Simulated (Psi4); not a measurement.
lithium hydride (HLi), singlet, at a GFN2-xTB geometry (such geometries of metal compounds can be far from the true shape).

Here is a job for Psi4.
```
memory 2 GB

molecule {
0 1
  Li   -0.00000000   -0.00000000   -0.34356182
  H     0.00000000    0.00000000    1.03068545
}

set basis 6-311g**

energy('tpssh')
print_variables()
```

Question: Estimate the number of basis functions that Psi4 with TPSSH/6-311G** returns for this input.

Answer: 24

Question: What is the computed dipole moment (TPSSH/6-311G**)?

Answer: 5.38 D

Question: Give the total energy at the level TPSSH/6-311G**.

Answer: -8.0726 Eh

Question: Predict the nuclear repulsion energy from TPSSH/6-311G**.

Answer: 1.1552 Eh
